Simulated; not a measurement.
A set of 12 reactions (group exchange), with CCSD(T)/CBS values in kJ/mol:

```csv
reaction,ΔE
`C=[C](S)[GeH3]` + `[Cl][SnH3]` → `[Cl][SnH2][GeH3]` + `C=CS`,-58.6
`[SiH3][SiH]1[CH2][AlH]1` + `CC1=C(I)C1` → `C[SiH2][SiH]1[CH2][AlH]1` + `IC1=CC1`,-14.1
`N[SiH](O)[SnH3]` + SiH₄ → `N[SiH]([SiH3])[SnH3]` + H₂O,97.4
`C[Si](C)(Cl)Cl` + `NBO` → `CB(N)O` + `C[SiH](Cl)Cl`,12.7
`CB(O)[SeH]` + `C[O][GeH2][CH3]` → `C[O][GeH]([CH3])[SeH]` + `CBO`,-6.9
`OC(S)O[SiH3]` + `BN(C)[SiH2]Cl` → `BN([SiH3])[SiH2]Cl` + `COC(O)S`,56.0
`C[O][SnH]([CH3])[SeH]` + `C=CCC` → `C=C[CH2][SnH]([CH3])[O]C` + `C[SeH]`,108.8
`[OH][Sc]([Cl])[Cl]` + CH₄ → `[CH3][Sc]([Cl])[Cl]` + H₂O,198.8
`SB[O][AlH][Cl]` + `CC(C)C` → `CC(C)BS` + `C[O][AlH][Cl]`,190.5
`FB1OC[SiH2]1` + `C/C=C(/C)F` → `B1OC[SiH2]1` + `C/C(F)=C(/C)F`,230.6
`[SiH3]S[AsH][SiH3]` + CH₃OH → `O[AsH][SiH3]` + `CS[SiH3]`,21.7
`C=CC(=O)OCCCC` + `C#C` → `C#CCOC(=O)C=C` + `CCC`,0.8
```

Calculated with an electronic-structure code (gas phase, PBE0-D4/def2-TZVP geometries, no zero-point term in ΔE). CCSD(T)/CBS is the MP2 limit (def2-TZVPP, def2-QZVPP) plus CCSD(T) − MP2 in def2-TZVPP, frozen cores. This one scheme is used for every species. Double bonds are as drawn, so ΔE can hold a change between cis and trans. Functionals use def2-TZVPP. B3LYP here is the variant with VWN-RPA as its local correlation; programs differ in this. def2 core potentials past Kr. For As, Ge, I, Sc, Se, Sn outer-core shells are correlated without core-valence functions, which leaves a few kJ/mol of doubt a bond. Scalar relativity is left out up to krypton. One conformer a species, not always the lowest.

Question: Give the mean, mean absolute and largest difference (level minus CCSD(T)/CBS, kJ/mol) for: r2SCAN-D4, ωB97X-V, ωB97M-V, r2SCAN, PBE0, B3LYP, HF/def2-TZVPP, SCS-MP2/def2-TZVPP, CCSD/def2-TZVPP, CCSD(T)/def2-TZVPP, SCS-MP2/def2-QZVPP, HF/CBS(def2), MP2/CBS(def2), CCSD/CBS(def2). (An estimate is asked.)

Answer: The calculation gave: 
| level | mean | mean absolute | largest |
| --- | --- | --- | --- |
| r2SCAN-D4 | -0.3 | 2.9 | -8.7 |
| ωB97X-V | -0.5 | 3.7 | -8.8 |
| ωB97M-V | 0.1 | 2.7 | 10.2 |
| r2SCAN | -0.3 | 3.6 | -10.6 |
| PBE0 | -2.4 | 4.7 | -13.6 |
| B3LYP | -0.9 | 6.3 | -15.8 |
| HF/def2-TZVPP | 4.6 | 9.0 | 29.0 |
| SCS-MP2/def2-TZVPP | 2.4 | 4.8 | 13.4 |
| CCSD/def2-TZVPP | 1.0 | 2.9 | 6.8 |
| CCSD(T)/def2-TZVPP | 0.6 | 2.8 | 7.6 |
| SCS-MP2/def2-QZVPP | 2.1 | 3.7 | 11.8 |
| HF/CBS(def2) | 4.5 | 9.3 | 30.1 |
| MP2/CBS(def2) | 2.3 | 2.9 | 9.0 |
| CCSD/CBS(def2) | 0.3 | 1.3 | 3.3 |

The largest T1 diagnostic in the set is 0.016, for `B1OC[SiH2]1` (customary mark 0.02).

CCSD(T)/CBS is a level of theory with its own doubt, and the functionals carry their triple-zeta basis error, so these figures describe this set and don't rank the functionals.

Wall-clock times of runs on species here (3 to 21 atoms): PBE0-D4/def2-TZVPP single point (47 runs), 0.2 to 15 s each on 2 to 5 threads, plus one NVIDIA H100 GPU for 5 of the runs; wB97X-V/def2-TZVPP single point (47 runs), 0.5 to 16 s each on 2 to 5 threads, plus one NVIDIA H100 GPU for 5 of the runs; MP2/def2-QZVPP single point (39 runs), 3.2 to 37 s each on 2 to 5 threads, plus one NVIDIA H100 GPU for 5 of the runs; PBE0-D4/def2-TZVP vibrational analysis (37 runs), 0.8 s to 3.8 min each on 2 to 4 threads. They ran on various AMD EPYC, Arm Neoverse and Intel Xeon processors (where recorded). Some hosts and some GPUs were shared with other jobs. The program was a development build.
